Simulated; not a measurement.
Mulliken charges of `O[As]1CCO1` from ωB97M-V/def2-TZVPP (PBE0-D4/def2-TZVP geometry).

```
atom   x (Å)   y (Å)   z (Å)  charge (e)
  O1  -1.838   0.930   0.343      -0.397
 As2  -1.051   0.012  -0.982       0.543
  C3   0.142  -0.974   0.230      -0.368
  C4   1.174   0.127  -0.038       0.031
  O5   0.546   0.854  -1.102      -0.414
  H6  -2.549   1.470  -0.012       0.160
  H7  -0.233  -1.051   1.249       0.141
  H8   0.421  -1.957  -0.149       0.129
  H9   2.151  -0.240  -0.366       0.081
 H10   1.321   0.777   0.830       0.095
```

Problem. By hand: the dipole of these point charges (1 e Å = 4.8032 D).

Solution. Σ q r = (-0.170, -0.465, -0.095) e Å, of length 0.504 e Å = 2.42 D.

Problem. How does the dipole of the full density compare? (Estimate.)

Solution. The program gave: (-0.176, -0.268, 0.038) e Å, 1.55 D; the point charges give 1.56 times that, at 22° from its direction.

Point charges leave out the atoms' own dipoles, such as those of lone pairs, and Mulliken's split depends on the basis, so the two needn't agree.

Wall-clock times of runs on this molecule (10 atoms): PBE0-D4/def2-TZVPP single point, 4.1 s; B97M-V/def2-TZVPP single point, 11 s; PBE0-D4/def2-TZVP relaxation, 54 s; PBE0-D4/def2-TZVP vibrational analysis, 3.2 min. They ran on 4 threads of AMD EPYC 7R43. The hosts were shared with other jobs. The program was a development build.
